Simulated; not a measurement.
Two members of one family (InCl3 adduct), computed with an electronic-structure code in the gas phase; def2 core potentials for In, no spin–orbit coupling. The two geometries come from different levels. Binding counts from free atoms in the multiplicity of their measured ground term, without zero-point energy. A dash marks a value that wasn't run or was left out as unsound. The structures are stationary points that may keep the symmetry of their start. Remarks come from the PBE and PBE0 runs and from stability tests at other levels; not every state was tested. HOMO above LUMO (over both spins in singlets and doublets, within one spin in higher multiplets; at PBE or PBE0), or a gap under 0.15 eV within one spin, warns that the state may not be the lowest or that an electron is smeared out.

First: In(PMe3)Cl3 (singlet, charge 0, PBE0-D4/def2-SVP geometry).

| atom | x (Å) | y (Å) | z (Å) |
| --- | --- | --- | --- |
| In1 | 0.495 | -0.514 | -2.328 |
| P2 | -0.028 | 0.028 | 0.145 |
| C3 | 0.690 | 1.623 | 0.639 |
| C4 | -1.818 | 0.128 | 0.432 |
| C5 | 0.633 | -1.237 | 1.269 |
| H6 | 0.448 | 1.877 | 1.682 |
| H7 | 0.305 | 2.400 | -0.037 |
| H8 | 1.781 | 1.568 | 0.512 |
| H9 | -2.230 | 0.920 | -0.212 |
| H10 | -2.271 | -0.828 | 0.131 |
| H11 | -2.055 | 0.342 | 1.485 |
| H12 | 0.177 | -2.204 | 1.010 |
| H13 | 1.718 | -1.315 | 1.102 |
| H14 | 0.429 | -0.998 | 2.323 |
| Cl15 | 2.845 | -0.754 | -2.215 |
| Cl16 | -0.341 | 1.452 | -3.344 |
| Cl17 | -0.779 | -2.489 | -2.594 |

```json
{"level": "PBE-D4/def2-SVP", "HOMO (eV)": "-6.56", "LUMO (eV)": "-2.04", "gap (eV)": "4.52", "vertical IE (eV)": "–", "vertical triplet (eV)": "–", "binding per atom (eV)": "3.65"}
{"level": "PBE-D4/def2-TZVP", "HOMO (eV)": "-6.75", "LUMO (eV)": "-2.29", "gap (eV)": "4.46", "vertical IE (eV)": "9.06", "vertical triplet (eV)": "4.46", "binding per atom (eV)": "3.64"}
{"level": "revPBE-D4/def2-TZVP", "HOMO (eV)": "-6.70", "LUMO (eV)": "-2.17", "gap (eV)": "4.53", "vertical IE (eV)": "–", "vertical triplet (eV)": "–", "binding per atom (eV)": "3.56"}
{"level": "PBE0-D4/def2-SVP", "HOMO (eV)": "-7.87", "LUMO (eV)": "-1.18", "gap (eV)": "6.68", "vertical IE (eV)": "–", "vertical triplet (eV)": "–", "binding per atom (eV)": "3.62"}
{"level": "PBE0-D4/def2-TZVP", "HOMO (eV)": "-7.98", "LUMO (eV)": "-1.40", "gap (eV)": "6.59", "vertical IE (eV)": "9.57", "vertical triplet (eV)": "5.12", "binding per atom (eV)": "3.61"}
```

Remarks: gap within one spin near zero at PBE or PBE0 (triplet).

Second: In(IMe)Cl3 (singlet, charge 0, PBE-D4/def2-SVP geometry).

Cartesian coordinates in Å:
```
In 0.5655 0.6609 2.2553
C 0.0381 0.1034 0.1388
N -0.5723 0.8096 -0.8497
C -0.9937 2.2050 -0.7323
C -0.7285 0.0222 -1.9791
C -0.1988 -1.2091 -1.6783
N 0.2654 -1.1325 -0.3770
C 0.8983 -2.2163 0.3753
H -0.1208 2.8524 -0.5273
H -1.4770 2.5112 -1.6764
H -1.6999 2.3221 0.1111
H -1.1944 0.3968 -2.8962
H -0.1163 -2.1184 -2.2800
H 0.2452 -2.5129 1.2209
H 1.0685 -3.0732 -0.3004
H 1.8632 -1.8578 0.7863
Cl -0.6933 -0.9471 3.5140
Cl -0.0743 2.9449 2.5587
Cl 2.9250 0.2386 2.3360
```

Task: Estimate how these quantities change from the first to the second (second minus first).

Result: 
| level | Δ HOMO (eV) | Δ LUMO (eV) | Δ gap (eV) | Δ vertical IE (eV) | Δ vertical triplet (eV) | Δ binding per atom (eV) |
| --- | --- | --- | --- | --- | --- | --- |
| PBE-D4/def2-SVP | 0.22 | -0.05 | -0.27 | – | – | 0.64 |
| PBE-D4/def2-TZVP | 0.10 | 0.05 | -0.05 | -0.09 | 0.00 | 0.59 |
| revPBE-D4/def2-TZVP | 0.11 | 0.03 | -0.08 | – | – | 0.55 |
| PBE0-D4/def2-SVP | 0.06 | -0.04 | -0.10 | – | – | 0.58 |
| PBE0-D4/def2-TZVP | -0.07 | 0.06 | 0.13 | 0.04 | -0.60 | 0.53 |

Remarks: gap within one spin near zero at PBE or PBE0 (+1 doublet), gap within one spin near zero at PBE or PBE0 (triplet).

Wall times: PBE-D4/def2-SVP single point (2 runs, 17 to 19 atoms), 4.5 to 11 s each; PBE0-D4/def2-SVP single point (2 runs, 17 to 19 atoms), 7.5 to 18 s each; revPBE-D4/def2-TZVP single point (2 runs, 17 to 19 atoms), 11 to 23 s each; PBE-D4/def2-SVP relaxation (19 atoms), 45 s; PBE-D4/def2-TZVP single point (6 runs, 17 to 19 atoms), 11 to 97 s each; PBE0-D4/def2-TZVP single point (6 runs, 17 to 19 atoms), 39 s to 2.2 min each; PBE0-D4/def2-SVP relaxation (17 atoms), 86 s. They ran on 4 threads of Arm Neoverse V2 or Intel Xeon at 2.5 GHz. Launch command of the longest: `dft run in.yaml --threads 4 --pin off --events-out ev --progress --plain --max-ram 6963MiB`. Each time covers all that its run computed. The hosts were shared, so the times are rough. The program was a development build.
